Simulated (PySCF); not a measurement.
**Electron correlation in C (carbon, neutral)**

[He] 2s1 2p3, high-spin 5S determinant (an excited configuration). Computed with PySCF 2.14 in aug-cc-pCVTZ-DK (7s6p4d2f, 59 functions), with scalar relativity by spin-free X2C-1e. Frozen: nothing; 6 electrons correlated.

```json
{"level": "CCSD", "correlation energy (mhartree)": "-82.99"}
{"level": "(T)", "correlation energy (mhartree)": "-0.48"}
{"level": "CCSD(T)", "correlation energy (mhartree)": "-83.47"}
```

Diagnostics: T1 = 0.0033, D1 = 0.0064, largest double amplitude 0.029.

Task: Is a single reference adequate?

Result: Yes: T1 lies below 0.03 and no double amplitude reaches 0.07.
